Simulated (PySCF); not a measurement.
Hs⁸⁴⁺: ionisation energy

Hs⁸⁴⁺ [Ar] 3d6 [3d3/2^4 3d5/2^2, M_J = 4] → Hs⁸⁵⁺ [Ar] 3d5 [3d3/2^4 3d5/2^1, M_J = 5/2], as a difference of total energies. Calculation: PySCF 2.14, in an even-tempered Gaussian basis (14 s from 36 bohr⁻², ratio 2.8; 13 p from 47 bohr⁻², ratio 2.8; 8 d from 47 bohr⁻², ratio 2.8; 3 f from 160 bohr⁻², ratio 3); the two-component X2C-1e Hamiltonian. Correlated levels: [Ne] frozen; the 58 highest virtual spinors dropped. "Screened" scales the spin-orbit matrix elements by Boettger's factors to mimic the two-electron term; Breit and QED terms are absent.

```csv
method,ionisation energy (eV)
GHF (spin-free),12192.7
GMP2 (spin-free),12193.8
GHF (screened spin-orbit),12050.0
GMP2 (screened spin-orbit),12049.9
```

Breit and QED terms and the two-electron picture change are absent.

The spin-free rows relax to the high-spin LS determinant and lack the spin-orbit shift.

The labels give the starting determinants; with spin-orbit coupling the two ends relaxed to ⟨J²⟩ = 20.00, ⟨L²⟩ = 14.39, ⟨S²⟩ = 2.87 and ⟨J²⟩ = 8.75, ⟨L²⟩ = 7.69, ⟨S²⟩ = 2.79.

For comparison: 12040 ± 200 eV (theoretical estimate listed by NIST; NIST Atomic Spectra Database, ionization energies).
